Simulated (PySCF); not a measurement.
Can point charges reproduce the dipole moment of `CO[C@@H](C)OCC(=O)O`?

Coordinates (GFN2-xTB, Å) and charges (e) from the PBE0/pcSseg-1 density (PySCF):

| atom | x | y | z | Mulliken | IAO | Hirshfeld | ESP-fitted |
| --- | --- | --- | --- | --- | --- | --- | --- |
| C1 | -1.741 | -0.810 | 1.700 | -0.0291 | -0.2076 | -0.0461 | -0.1835 |
| O2 | -1.968 | 0.096 | 0.645 | -0.4990 | -0.3860 | -0.1421 | -0.3532 |
| C3 | -0.883 | 0.287 | -0.214 | +0.2568 | +0.2803 | +0.1121 | +0.5798 |
| C4 | -1.333 | 1.228 | -1.321 | -0.2104 | -0.4316 | -0.1367 | -0.7191 |
| O5 | 0.209 | 0.862 | 0.493 | -0.5099 | -0.3966 | -0.1369 | -0.3954 |
| C6 | 1.391 | 0.124 | 0.556 | +0.0511 | -0.1045 | -0.0026 | -0.0518 |
| C7 | 2.137 | 0.029 | -0.767 | +0.4165 | +0.5183 | +0.2123 | +0.7343 |
| O8 | 1.731 | 0.371 | -1.841 | -0.4003 | -0.4535 | -0.2444 | -0.5549 |
| O9 | 3.344 | -0.521 | -0.587 | -0.3701 | -0.4852 | -0.1732 | -0.6445 |
| H10 | -2.689 | -0.906 | 2.225 | +0.1249 | +0.1609 | +0.0520 | +0.1387 |
| H11 | -0.980 | -0.434 | 2.390 | +0.1067 | +0.1299 | +0.0331 | +0.1032 |
| H12 | -1.433 | -1.792 | 1.318 | +0.0801 | +0.1159 | +0.0331 | +0.0754 |
| H13 | -0.563 | -0.686 | -0.636 | +0.0792 | +0.0935 | +0.0233 | +0.0196 |
| H14 | -1.589 | 2.185 | -0.879 | +0.1171 | +0.1544 | +0.0424 | +0.1985 |
| H15 | -2.206 | 0.813 | -1.815 | +0.1117 | +0.1493 | +0.0432 | +0.1747 |
| H16 | -0.523 | 1.354 | -2.032 | +0.1397 | +0.1646 | +0.0344 | +0.2256 |
| H17 | 2.036 | 0.637 | 1.275 | +0.1578 | +0.1816 | +0.0604 | +0.1346 |
| H18 | 1.230 | -0.906 | 0.914 | +0.1301 | +0.1412 | +0.0447 | +0.0655 |
| H19 | 3.818 | -0.582 | -1.432 | +0.2474 | +0.3751 | +0.1911 | +0.4525 |

What dipole does each set of charges give (1 e·Å = 4.803 D), and what does the density give?

The full density gives (2.11, -2.25, 0.81) D, 3.19 D in size; dipole vectors point from the negative to the positive end.

| scheme | μx | μy | μz | size (D) | share of the full size (%) | angle to the full dipole (°) |
| --- | --- | --- | --- | --- | --- | --- |
| Mulliken | 1.59 | -2.73 | 1.09 | 3.35 | 105 | 13 |
| IAO | 2.20 | -2.87 | 1.06 | 3.76 | 118 | 6 |
| Hirshfeld | 1.71 | -1.44 | 0.91 | 2.42 | 76 | 10 |
| ESP-fitted | 2.07 | -2.27 | 0.84 | 3.19 | 100 | 1 |

Which set comes closest?

Length of the difference vector: ESP-fitted 0.05 D, IAO 0.67 D, Mulliken 0.76 D, Hirshfeld 0.90 D. Closest: ESP-fitted. The schemes that divide the density aren't constrained to reproduce the dipole.

What is left for the Hirshfeld atoms' own dipoles?

The Hirshfeld atoms' densities add up to the full density, so μ = Σ q r + Σ (atomic dipoles). The atomic dipoles sum to (2.11, -2.25, 0.81) − (1.71, -1.44, 0.91) = (0.40, -0.81, -0.10) D, 0.90 D in size.

With the origin at the mean of the coordinates, (-0.001, 0.071, 0.000) Å, which are the largest single terms, by size, of the ESP-fitted dipole along the direction of the full one?

O9 -7.67, C4 +7.02, H19 +5.70, C7 +4.40, H14 -2.64 D; all 19 atoms together +3.19 D. The single terms depend on the origin, their sum doesn't.

Give the size of the full dipole in other units.

3.19 D = 1.254 au = 0.664 e·Å = 10.63 × 10⁻³⁰ C·m.

One conformer (not necessarily the lowest) at the GFN2-xTB geometry, without solvent, vibrations or thermal averaging.

The PBE0/pcSseg-1 NMR shielding run behind this (19 atoms in its input) took 75 s on one thread of Arm Neoverse N1, with a peak memory of 0.92 GiB. The host was shared with other jobs, which can slow a run.
